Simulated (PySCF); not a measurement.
## How methods differ on the ionisation energy of Sg⁸²⁺

Sg⁸²⁺ [Ar] 3d6 (5D) → Sg⁸³⁺ [Ar] 3d5 (6S), as a difference of total energies. Computed with PySCF 2.14 in an even-tempered Gaussian basis (16 s from 31 bohr⁻², ratio 2.5; 13 p from 40 bohr⁻², ratio 2.5; 7 d from 40 bohr⁻², ratio 2.5; 4 f from 150 bohr⁻², ratio 2.7; 3 g from 220 bohr⁻², ratio 2.7), with the spin-free X2C one-electron Hamiltonian (Gaussian nucleus). Correlated levels: outer shells: [Ne] frozen; virtual orbitals above 40 to 60 times the deepest correlated orbital energy dropped. The calculations carry no spin-orbit coupling.

| method | ionisation energy (eV) |
| --- | --- |
| UHF | 11642.4 |
| LDA | 11642.7 |
| PBE | 11645.8 |
| PBE0 | 11645.6 |
| r2SCAN | 11646.4 |
| TPSSh | 11645.3 |
| B97-3 | 11645.2 |
| MP2 (outer shells) | 11643.7 |
| SCS-MP2 (outer shells) | 11644.0 |

Spin-orbit coupling is strong in these open shells (close to jj coupling). The scalar numbers leave it out and a first-order estimate fails, so it can dominate the gap to the real levels.

Breit and QED terms and the two-electron picture change are absent.

For comparison: 11510 ± 170 eV (theoretical estimate listed by NIST; NIST Atomic Spectra Database, ionization energies).
